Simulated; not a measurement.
Reactions of CCl2FNSi (`N#C[Si](F)(Cl)Cl`).

Calculated with an electronic-structure code (gas phase, PBE0-D4/def2-TZVP geometries, no zero-point term in ΔE). CCSD(T)/CBS adds triple-zeta CCSD(T) − MP2 to the extrapolated MP2 energy (def2 sets, frozen cores). This one scheme is used for every species, atoms too. No spin–orbit coupling; open shells (•) take unrestricted orbitals. Spin–orbit coupling would lower the free atoms: a little for C, Cl, F, Si. def2 core potentials past Kr. Bonds to I are less sure, by a few kJ/mol each and by 10 to 20 or more in all where they break to atoms, as the def2 sets lack core-valence functions. One conformer a species, not always the lowest.

**Question.** Order these by ΔE at CCSD(T)/CBS, lowest first. (Estimate.)
A. `N#C[Si](F)(Cl)Cl` + `S[SiH2]Cl` → `F[Si](Cl)(Cl)S[SiH2]Cl` + `C#N`
B. `N#C[Si](F)(Cl)Cl` + `C=N` → `C=NC#N` + `F[SiH](Cl)Cl`
C. `N#C[Si](F)(Cl)Cl` → Cl• + `N#C[Si](F)Cl`•
D. `N#C[Si](F)(Cl)Cl` + CH₄ → `C[Si](F)(Cl)C#N` + HCl
E. `N#C[Si](F)(Cl)Cl` → C• + 2 Cl• + F• + N• + Si•
F. `N#C[Si](F)(Cl)Cl` + H₂ → `C#N` + `F[SiH](Cl)Cl`
G. `N#C[Si](F)(Cl)Cl` + CH₃OH → `CO[Si](F)(Cl)Cl` + `C#N`
H. `N#C[Si](F)(Cl)Cl` + HI → `F[Si](Cl)(Cl)I` + `C#N`

**Answer.** G (-22.4 kcal/mol), H (-12.7 kcal/mol), A (-9.8 kcal/mol), F (+0.5 kcal/mol), B (+16.2 kcal/mol), D (+18.8 kcal/mol), C (+116.8 kcal/mol), E (+620.6 kcal/mol).

Largest T1 diagnostic: 0.017, for `N#C[Si](F)Cl`•.

Wall times of runs on species here: PBE0-D4/def2-TZVP vibrational analysis (15 runs), 0.15 s to 1.8 min each. They ran on 2 to 4 threads of various AMD EPYC, Arm Neoverse and Intel Xeon processors (where recorded), plus one NVIDIA H100 GPU for one of the runs. Some shared hosts and GPUs; development build.
